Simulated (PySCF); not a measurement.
From one molecule to another.

First species: C₇H₉NO.
Z-matrix (Å and degrees, PBE0-D3(BJ)/def2-SVP geometry), rows numbered from 1:
```
C 
O   1  1.3931
C   2  1.3898  1  113.59
C   3  1.5013  2  110.76  1   179.18
C   4  1.3937  3  121.67  2    -4.04
C   5  1.3951  4  118.66  3  -179.55
N   6  1.3295  5  123.93  4     0.06
C   7  1.3315  6  117.18  5    -0.08
C   8  1.3920  7  123.70  6     0.02
H   1  1.1081  2  111.95  3    61.10
H   1  1.0986  2  107.88  3  -179.56
H   1  1.1082  2  111.95  3   -60.19
H   3  1.1118  2  110.87  1    58.19
H   3  1.1113  2  111.02  1   -59.40
H   5  1.0904  4  119.88  3     0.61
H   6  1.0966  5  119.72  4  -179.94
H   8  1.0965  7  116.43  6  -179.91
H   9  1.0937  4  121.00  3    -0.59
```

Second species: C7H9NO.
Cartesian coordinates in Å at the PBE0-D3(BJ)/def2-SVP level; atoms count from 1:
```
atom  x, y, z in Å
C1     4.4204   -1.1193    1.0343
C2     3.1950   -1.0473    0.5530
C3     2.0091   -0.9856    0.0917
C4     0.7836   -0.9017   -0.3954
C5     0.1741    0.3579   -0.9426
N6    -1.0032    0.7495   -0.2076
C7    -2.2540    0.7117   -0.7568
C8    -3.3639    1.1235    0.1839
O9    -2.4518    0.3908   -1.9111
H10    5.0767   -0.2427    1.0521
H11    4.8208   -2.0588    1.4300
H12    0.1411   -1.7926   -0.3968
H13   -0.1667    0.1939   -1.9777
H14    0.9217    1.1669   -0.9504
H15   -0.9015    0.9729    0.7738
H16   -4.3247    0.9744   -0.3213
H17   -3.3409    0.5322    1.1122
H18   -3.2611    2.1853    0.4567
```

Levels: wB97X-D/def2-SVPD for dipole moment, HOMO energy, LUMO energy, HOMO–LUMO gap, static isotropic polarisability and electronic spatial extent ⟨r²⟩ about the centre of nuclear charge; TDDFT wB97X-D/def2-SVPD for lowest singlet excitation; PBE0-D3(BJ)/def2-SVP for rotational constant A and rotational constant C. Geometries: PBE0-D3(BJ)/def2-SVP. Each species is one conformer at its optimised geometry, gas phase, non-relativistic unless stated; the electronic structure was computed with PySCF and density fitting.

Dipoles, sizes and rotational constants follow the conformer. The torsions of the flexible species, by atom-mapped SMILES:
- `[CH3:1][O:2][CH2:3][c:4]1[cH:5][cH:6][n:7][cH:8][cH:9]1`: C1–O2–C3–C4 179°, O2–C3–C4–C5 -4°
- `[CH2:1]=[C:2]=[C:3]=[CH:4][CH2:5][NH:6][C:7]([CH3:8])=[O:9]`: C3–C4–C5–N6 -119°, C4–C5–N6–C7 -112°, C5–N6–C7–C8 178°

Values for the first species:

| Property | Result |
| --- | --- |
| Dipole moment | 3.74 D |
| HOMO energy | -9.23 eV |
| LUMO energy | 1.01 eV |
| HOMO–LUMO gap | 10.24 eV |
| Lowest singlet excitation | 5.10 eV |
| Static isotropic polarisability | 92.5 au |
| Electronic spatial extent ⟨r²⟩ about the centre of nuclear charge | 1452 bohr² |
| Rotational constant A | 5.030 GHz |
| Rotational constant C | 0.776 GHz |

Task: Estimate the same properties for the second species, and the change in each.

Result: 
```
                                                         property       first      second  second less first
                                                    dipole moment      3.74 D      3.66 D            -0.08 D
                                                      HOMO energy    -9.23 eV    -8.68 eV           +0.55 eV
                                                      LUMO energy     1.01 eV    -0.02 eV           -1.03 eV
                                                    HOMO–LUMO gap    10.24 eV     8.66 eV           -1.58 eV
                                        lowest singlet excitation     5.10 eV     4.10 eV           -1.00 eV
                                  static isotropic polarisability     92.5 au    112.7 au           +20.2 au
electronic spatial extent ⟨r²⟩ about the centre of nuclear charge  1452 bohr²  2127 bohr²         +675 bohr²
                                            rotational constant A   5.030 GHz   6.314 GHz         +1.284 GHz
                                            rotational constant C   0.776 GHz   0.512 GHz         -0.264 GHz
```

On the first: In atomic units the dipole is 1.47 e·bohr (1 au = 2.5417 D). In wavenumbers S1 is 41100 cm⁻¹ (1 eV = 8065.54 cm⁻¹).

On the second: The dipole matches unit charges of opposite sign 0.76 Å apart (1 e·Å = 4.8032 D). S1 lies 4.56 eV below the HOMO–LUMO gap; its leading configuration is HOMO−1→LUMO, weight 0.67.

Wall time of the runs with 18 atoms in the input: PBE0-D3(BJ)/def2-SVP geometry optimisation (2 runs), 63 s to 1.7 min each; TDDFT wB97X-D/def2-SVPD (2 runs), 77 s to 5.1 min each. They ran on one thread (processor not recorded). The times give a sense of scale, and aren't a controlled comparison.
